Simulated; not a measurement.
Species: Hs3+. Configuration: [Rn] 5f14 6d4.25 7s0.75 (fractional occupations, a model configuration). Method: Dirac Kohn-Sham, LDA (Slater exchange, Perdew-Wang correlation), spin-unpolarised, spherical densities, point nucleus; open shells fill j = l - 1/2 first; computed with a radial shooting solver on a logarithmic mesh with Libxc functionals.

Spin-orbit splittings of the eigenvalues, e(l+1/2) - e(l-1/2), with zeta = 2 splitting/(2l+1) and mean radii in bohr:

shell  occ.  splitting (eV)  zeta (eV)  <r> j=l-1/2  <r> j=l+1/2
2p        6            8857       5905      0.03383      0.04656
3p        6            2125       1416       0.1056       0.1283
3d       10           378.0      151.2       0.1095       0.1158
4p        6           596.5      397.7       0.2404       0.2825
4d       10           99.51      39.80       0.2743       0.2857
4f       14           28.82      8.234       0.2656       0.2709
5p        6           166.3      110.8       0.4973       0.5825
5d       10           23.85      9.540       0.6225       0.6493
5f       14           4.505      1.287       0.7927       0.8133
6p        6           31.10      20.73        1.108        1.349
6d     4.25           2.451     0.9804        1.771        1.870
6f        0         0.08667    0.02476        3.933        3.981
7p        0           4.698      3.132        2.729        3.215
7d        0          0.4625     0.1850        4.379        4.536

Cost: the calculation behind this took 0.28 s of wall time on one thread (processor not recorded).
